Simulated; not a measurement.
Species: Rf73+. Configuration: [Ar] 3d10 4s2 4p1. Method: Dirac Kohn-Sham, PBE, spin-unpolarised, spherical densities, finite nucleus; open shells fill j = l - 1/2 first; Fermi nuclear charge, rms radius 5.95 fm (estimated from 0.836 A^(1/3) + 0.57 fm); computed with a radial shooting solver on a logarithmic mesh with Libxc functionals.

Unscreened Slater integrals over Kohn-Sham orbitals (hartree). Large and small components are both included. Empty in this configuration: 4p3/2.

\begin{tabular}{lr}
integral & value \\ \hline
F0(4p1/2,4p1/2) & 3.8946 \\
F0(4p1/2,4s1/2) & 3.8374 \\
G1(4p1/2,4s1/2) & 2.4905 \\
F0(4p1/2,3d5/2) & 4.7997 \\
G3(4p1/2,3d5/2) & 0.51623 \\
F0(4p1/2,3d3/2) & 4.8546 \\
G1(4p1/2,3d3/2) & 0.50474 \\
F0(4p1/2,4p3/2) & 3.6535 \\
G2(4p1/2,4p3/2) & 1.6759 \\
F0(4s1/2,4s1/2) & 3.7880 \\
F0(4s1/2,3d5/2) & 4.6813 \\
G2(4s1/2,3d5/2) & 0.48706 \\
F0(4s1/2,3d3/2) & 4.7299 \\
G2(4s1/2,3d3/2) & 0.47202 \\
F0(4s1/2,4p3/2) & 3.6118 \\
G1(4s1/2,4p3/2) & 2.2880 \\
F0(3d5/2,3d5/2) & 7.7123 \\
F2(3d5/2,3d5/2) & 3.9780 \\
F4(3d5/2,3d5/2) & 2.5712 \\
F0(3d5/2,3d3/2) & 7.8965 \\
F2(3d5/2,3d3/2) & 4.0295 \\
G2(3d5/2,3d3/2) & 3.8673 \\
G4(3d5/2,3d3/2) & 2.4971 \\
F0(3d5/2,4p3/2) & 4.3815 \\
F2(3d5/2,4p3/2) & 1.3116 \\
G1(3d5/2,4p3/2) & 0.41455 \\
G3(3d5/2,4p3/2) & 0.42653 \\
F0(3d3/2,3d3/2) & 8.1011 \\
F2(3d3/2,3d3/2) & 4.1046 \\
F0(3d3/2,4p3/2) & 4.4269 \\
F2(3d3/2,4p3/2) & 1.2735 \\
G1(3d3/2,4p3/2) & 0.41299 \\
G3(3d3/2,4p3/2) & 0.41302 \\
F0(4p3/2,4p3/2) & 3.4680 \\
F2(4p3/2,4p3/2) & 1.7692 \\
\end{tabular}

Timing: the run behind this took 0.11 s of wall time on one thread (processor not recorded).
